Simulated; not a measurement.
Task: The mean radii <r> (bohr) of the occupied orbitals of an atom or ion are listed with their occupations. Method: Dirac Kohn-Sham, LDA (Slater exchange, Perdew-Wang correlation), spin-unpolarised, spherical densities, point nucleus; computed with a radial shooting solver on a logarithmic mesh with Libxc functionals.

orbital      occ.      <r>
1s1/2           2  0.01300
2s1/2           2  0.05374
2p1/2           2  0.04333
2p3/2           4  0.05399
3s1/2           2   0.1402
3p1/2           2   0.1314
3p3/2           4   0.1506
3d3/2           4   0.1296
3d5/2           6   0.1351
4s1/2           2   0.3038
4p1/2           2   0.3016
4p3/2           4   0.3390
4d3/2           4   0.3343
4d5/2           6   0.3453
4f5/2           6   0.3314
4f7/2           8   0.3367
5s1/2           2   0.6256
5p1/2           2   0.6481
5p3/2           4   0.7277
5d3/2           4   0.8051
5d5/2           6   0.8325
6s1/2           2    1.356
6p1/2           2    1.499
6p3/2           4    1.724
5f5/2     2.14286    1.194
5f7/2     2.85714    1.223
7s1/2           2    3.295
7p1/2    0.333333    3.936
7p3/2    0.666667    4.476

Name the element and its charge. Open shells, if any, are shared by 2j + 1.

Result: Z = 95, americium, charge +1: Am+ in [Rn] 5f5 7s2 7p1. The 1s radius gives Z: for a bare nucleus <r> = (2 gamma + 1)/(2Z) with gamma = sqrt(1 - (Z/c)^2), 0.01285 bohr for Z = 95, and screening makes it slightly larger (0.01300 here). The occupations add up to 94, and the charge is Z minus that.

The run behind this needed 0.3 s of wall time on one thread of Arm Neoverse N1. The host was shared with other jobs.
